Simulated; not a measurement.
Consider the ligand exchange at the Si–C bond: `OC(F)(F)[SiH3]` + `OB(O)O` → `OB(O)O[SiH3]` + `OC(F)F`.

Isolated molecules relaxed with PBE0-D4/def2-TZVP; ΔE leaves out vibrations. CCSD(T)/CBS is the MP2 limit (def2-TZVPP, def2-QZVPP) plus CCSD(T) − MP2 in def2-TZVPP, frozen cores. This one scheme is used for every species. DFT in def2-TZVPP. B3LYP here is the variant with VWN-RPA as its local correlation; programs differ in this. One conformer a species, not always the lowest.

Task: Is it downhill or uphill in electronic energy at CCSD(T)/CBS, and by how much? (An estimate is asked.)

Result: the program gave: Downhill: ΔE = -1.26 eV.

Task: What do these levels give: B3LYP-D4, r2SCAN, MP2/def2-TZVPP, MP2/def2-QZVPP, SCS-MP2/def2-QZVPP, CCSD/CBS(def2)? (Best estimate.)

Result: the program gave: B3LYP-D4 -1.24, r2SCAN -1.21, MP2/def2-TZVPP -1.33, MP2/def2-QZVPP -1.32, SCS-MP2/def2-QZVPP -1.35, CCSD/CBS(def2) -1.29 eV.

Largest T1 diagnostic among the species: 0.013.

In def2-TZVPP, CCSD(T) changes the Hartree–Fock value by +0.23 eV (the triples alone add +0.03 eV) and MP2 changes it by +0.18 eV. From PBE to PBE0 (25 % exact exchange), in def2-TZVPP and without D4, ΔE moves by −0.10 eV.

Wall times of runs on species here (6 to 10 atoms): PBE0-D4/def2-TZVPP single point (4 runs), 1.3 to 2.5 s each; PBE0-D4/def2-TZVP vibrational analysis (2 runs), 39 s to 1.9 min each. They ran on 2 to 4 threads of AMD EPYC 7R13 or Arm Neoverse V1 (where recorded). Some hosts were shared with other jobs. The program was a development build.
